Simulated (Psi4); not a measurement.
Input for Psi4:
```
memory 2 GB

molecule mol {
0 1
  Cl   -0.000000   -0.000000   -1.008426
  Cl    0.000000    0.000000    1.008426
}

set basis def2-svp
set reference rhf

energy('scf')
print_variables()
```

### Question
What does this run give for the total energy and the HOMO and LUMO energies?

### Answer

The total energy comes out as -918.6590 Eh, with the HOMO at -0.4436 Eh and the LUMO at 0.0441 Eh.
